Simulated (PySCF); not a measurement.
What settings do to a single point of Lu(NC)3

The sound run of Lu(NC)3 (singlet) uses PySCF 2.14.0, RKS PBE0, Lu def2-SVP with ECP28, N def2-SVP, C def2-SVP; non-relativistic Hamiltonian with scalar-relativistic core potentials where named; density fitting; no spin-orbit coupling, grid (50, 194), threshold 1e-8 Eh and 55 cycles, at the relaxed geometry:

```xyz
7

Lu    0.0000    0.0000    0.0000
N     2.1145    0.0000    0.0000
C     3.3013    0.0000    0.0000
N    -1.0572    1.8312    0.0000
C    -1.6506    2.8590    0.0000
N    -1.0572   -1.8312    0.0000
C    -1.6507   -2.8590    0.0000
```

There Lu1 has a Mulliken charge of 1.55 e and the dipole about the centre of mass is 0.00 D. Each run below changes one thing and starts from free metal ions and neutral atoms unless it says otherwise; with 55 cycles, smearing, a level shift and second-order steps follow where DIIS fails, and their cycles count. Energy shifts count from the sound run. On f atoms grids over 110 angular points are at least (60, 302).

```tsv
change	outcome	cycles	energy shift (eV)	largest force component (eV/Å)	charge on Lu1 (e)	dipole about the centre of mass (D)
spin (2S) set to 1, limit 56 cycles	refused	–	–	–	–	–
```

Q: One further run converged with energy shift (eV) 3.80, largest force component (eV/Å) 9.99, charge on Lu1 (e) 1.48, dipole about the centre of mass (D) 0.00. Which change was it?
A. grid (30, 86)
B. start from a density of up to 30 smeared cycles (not counted)
C. all coordinates × 1.12

A: C.

Q: And the other changes listed?

A: 
| change | outcome | cycles | energy shift (eV) | largest force component (eV/Å) | charge on Lu1 (e) | dipole about the centre of mass (D) |
| --- | --- | --- | --- | --- | --- | --- |
| start from a density of up to 30 smeared cycles (not counted) | converged | 8 | 0.0000 | 0.01 | 1.55 | 0.00 |
| grid (30, 86) | converged | 9 | -0.0219 | 0.08 | 1.55 | 0.00 |

Forces carry noise of the integration grid, about 0.01 to 0.03 eV/Å.

Cost: 5 of the runs behind this (PySCF; inputs of 7 atoms) took 5.5 to 31 s of wall time each (median 6.8 s), on 4 threads of Arm Neoverse V2. The hosts were shared with other jobs.
